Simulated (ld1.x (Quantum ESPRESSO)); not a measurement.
## PBEsol TM dataset for Pu, fully relativistic all-electron reference.

| Quantity | Value |
| --- | --- |
| Element | plutonium (Pu) |
| Generator | ld1.x (Quantum ESPRESSO) 7.5 |
| Type | norm-conserving Troullier–Martins (Kleinman–Bylander form) |
| Functional | PBEsol |
| Relativity | fully relativistic |
| Frozen core | [Xe] 4f14 5d10 |
| Valence charge | 16 |
| Reference configuration | 5f6 6s2 6p6 6d0 7s0 7p0 (charge +2) |
| Partial waves | 6s (bound): rc 1.45 bohr; 6p (bound): rc 2.95 bohr; 5f (bound): rc 1.65 bohr; 6d (bound, empty): rc 3.75 bohr |
| Local potential | the d channel |
| Core correction | Bessel-smoothed model core, default radius (core density twice the valence density) |

Open shells are filled in proportion to 2j + 1 (rel_dist='average').

All-electron outer shells of the reference configuration (PBEsol, scalar-relativistic, ld1.x):

| shell | level (eV) | outermost node (bohr) | outermost maximum (bohr) |
| --- | --- | --- | --- |
| 5p | -236.10 | 0.39 | 0.67 |
| 5d | -119.14 | 0.41 | 0.76 |
| 6s | -62.48 | 0.75 | 1.29 |
| 6p | -35.78 | 0.85 | 1.56 |
| 5f | -15.23 | 0.42 | 0.99 |
| 7s | -14.46 | 1.68 | 3.14 |
| 6d | -13.09 | 1.03 | 2.27 |
| 7p | -9.55 | 2.10 | 4.08 |

Results:

- Cutoffs needed: 100 Ry and 120 Ry (the cutoffs (Ry, on a coarse ladder) from which the occupation-weighted sum of valence levels, in a spherical-Bessel basis at the reference potential, stays within 10 and 1 mRy of its value at 400 Ry)
- Ghost test: no extra level below or beside the all-electron valence levels (s, p1/2, p3/2, f5/2, f7/2, d3/2, d5/2 tested) (spherical-Bessel basis up to 400 Ry, 20 bohr box)
- Largest excitation error: +1996 meV (all-electron minus pseudo) for 5f5 6s2 6p6 6d1 7s2 7p0, out of 7 test configurations

Generation and tests took about 3.3 s on one core of a shared server CPU.
